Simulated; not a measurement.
Reaction (formal exchange of groups at a C–O bond): `BOC` + `CC[Si]C` → `CC[Si]CC` + `BO`

Computed with an electronic-structure code on PBE0-D4/def2-TZVP structures; ΔE is electronic, products minus reactants. CBS: MP2 limit from def2 TZ/QZ plus the TZ coupled-cluster correction, frozen cores. This one scheme is used for every species. Each species was taken in one conformer, which may not be the lowest.

| species | CCSD(T)/CBS(def2) energy (Eh) |
| --- | --- |
| `BOC` | -141.04597 |
| `CC[Si]C` | -408.00123 |
| `CC[Si]CC` | -447.25702 |
| `BO` | -101.80414 |

(1) Work out ΔE.

Largest T1 diagnostic among the species: 0.014.

## Answers

(1) ΔE = (-447.25702) + (-101.80414) − (-141.04597) − (-408.00123) = -0.01396 Eh = -36.7 kJ/mol.

The D4 term adds −6.3 kJ/mol with B3LYP and −3.7 kJ/mol with PBE0; it sums over pairs of atoms, weighted by their polarisabilities, and B3LYP, whose exchange is more repulsive, gets the larger term. In def2-TZVPP, CCSD(T) changes the Hartree–Fock value by −14.4 kJ/mol (the triples alone add −1.4 kJ/mol) and MP2 changes it by −20.5 kJ/mol.

B3LYP here is the variant with VWN-RPA as its local correlation; programs differ in this.

Wall-clock times of runs on species here (5 to 15 atoms): PBE0-D4/def2-TZVPP single point (4 runs), 0.65 to 4.1 s each; PBE0-D4/def2-TZVP vibrational analysis (4 runs), 13 s to 4.3 min each. They ran on 2 to 4 threads of Arm Neoverse V1 (where recorded). Some hosts were shared, so the times are rough. The program was a development build.
